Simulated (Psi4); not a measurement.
iridium atom (Ir), quartet (core potentials on Ir). Base run: HF/def2-SVP (Psi4).

Here is a job for Psi4.
```
memory 2 GB

molecule mol {
0 4
  Ir    0.000000    0.000000    0.000000
}

set basis def2-svp
set reference uhf

energy('scf')
print_variables()
```

The base run was repeated with changes; each row names its change, and settings that it needs were set with it.

```
change                                                           ΔE vs base (eV)   <S^2>  SCF cycles
---------------------------------------------------------------  ---------------  ------  ----------
base                                                                        0.00   3.753          14
charge = 0; multiplicity = 6; reference = restricted open-shell             2.55       -          12
charge = 0; multiplicity = 8                                                7.70  15.752          20
charge = -1; multiplicity = 1                                               6.52   0.000          16
charge = 1; multiplicity = 3                                                7.63   2.003          18
reference = restricted open-shell                                           0.11       -          13
charge = 0; multiplicity = 2                                                2.53   0.752          24
charge = 2; multiplicity = 4                                               23.18   3.754          16
charge = 0; multiplicity = 6                                                2.43   8.753          14
charge = 1; multiplicity = 3; reference = restricted open-shell             7.74       -          13
charge = 1; multiplicity = 1                                               10.06   0.000          18
charge = 0; multiplicity = 8; reference = restricted open-shell             8.23       -          13
```

Open shells are given as the SCF converged; they aren't shown to be the lowest states, and a large step between rows can be another state.

All states are at the same geometry, so the differences are vertical. Another spin state of an ion may lie lower. Anions depend strongly on diffuse functions, and one that lies above the neutral species isn't bound at this level. A row whose <S^2> is well above S(S+1) is a mixture of spin states.
